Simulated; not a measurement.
Values are calculated unless marked as measured or tabulated.
All-electron atom: Nd II in [Xe] 4f4 6s1 (the NIST ground configuration).

Code: a radial shooting solver on a logarithmic mesh with Libxc functionals. Model: Dirac Kohn-Sham, exchange-only PBE, spin-unpolarised, spherical densities, finite nucleus; open shells are shared between the two j in proportion to 2j + 1; Fermi nuclear charge, rms radius 4.9123 fm.

Energy parts (eV):
total: -261932.99
kinetic: 282534.20
electron-nucleus: -639780.62
Hartree: 101290.03
exchange: -5976.59

Orbitals (lengths in bohr, moments of r in powers of bohr; <r^-3> diverges for s and p1/2; r(max) is where P^2 peaks; r(90%) holds 90 % of the orbital's charge):
| orbital | occ. | eigenvalue (eV) | r(90%) | r(max) | <r^-3> | small-component weight |
|---|---|---|---|---|---|---|
| 1s1/2 | 2 | -43363.70 | 0.0426 | 0.01510 | - | 4.95e-02 |
| 2s1/2 | 2 | -7014.887 | 0.156 | 0.08565 | - | 1.08e-02 |
| 2p1/2 | 2 | -6637.217 | 0.139 | 0.06508 | - | 1.09e-02 |
| 2p3/2 | 4 | -6117.100 | 0.147 | 0.07052 | 7951 | 1.02e-02 |
| 3s1/2 | 2 | -1525.438 | 0.391 | 0.2440 | - | 3.35e-03 |
| 3p1/2 | 2 | -1364.090 | 0.384 | 0.2308 | - | 3.30e-03 |
| 3p3/2 | 4 | -1260.272 | 0.402 | 0.2425 | 1633 | 3.10e-03 |
| 3d3/2 | 4 | -979.1732 | 0.374 | 0.1941 | 270.2 | 2.98e-03 |
| 3d5/2 | 6 | -956.7280 | 0.380 | 0.1974 | 244.0 | 2.93e-03 |
| 4s1/2 | 2 | -307.0741 | 0.873 | 0.5655 | - | 1.04e-03 |
| 4p1/2 | 2 | -246.1866 | 0.908 | 0.5729 | - | 9.74e-04 |
| 4p3/2 | 4 | -223.6617 | 0.949 | 0.5979 | 355.2 | 9.08e-04 |
| 4d3/2 | 4 | -123.5967 | 1.06 | 0.6140 | 48.98 | 7.55e-04 |
| 4d5/2 | 6 | -119.6181 | 1.07 | 0.6222 | 43.72 | 7.37e-04 |
| 4f5/2 | 1.71429 | -6.7722 | 1.98 | 0.6601 | 4.952 | 3.70e-04 |
| 4f7/2 | 2.28571 | -6.3696 | 2.02 | 0.6653 | 4.773 | 3.62e-04 |
| 5s1/2 | 2 | -45.2570 | 2.13 | 1.321 | - | 2.20e-04 |
| 5p1/2 | 2 | -29.0623 | 2.45 | 1.449 | - | 1.72e-04 |
| 5p3/2 | 4 | -26.0421 | 2.59 | 1.522 | 46.97 | 1.55e-04 |
| 6s1/2 | 1 | -7.7200 | 5.97 | 3.569 | - | 2.94e-05 |

The highest occupied level is 4f7/2 at -6.370 eV. For comparison, the ionisation energy in NIST's Atomic Spectra Database is 10.78 eV (semi-empirical). In exact Kohn-Sham theory the highest level is minus the ionisation energy, but local and semilocal functionals leave it too shallow, through self-interaction and a potential that decays too fast; potentials with the right tail come closer. Summed over all electrons, <r^2> = 62.22 bohr^2, which gives a Langevin (diamagnetic) susceptibility term of -49.3 x 10^-6 cm^3/mol. The density falls to 0.001 e/bohr^3 at r = 4.62 bohr.

Beside tabulated values, note that spin-unpolarised runs miss the spin-polarisation part of the exchange energy of open shells.

Run time: the calculation behind this needed 0.21 s of wall time on one thread of Arm Neoverse N1. The host was shared, so the time is rough.
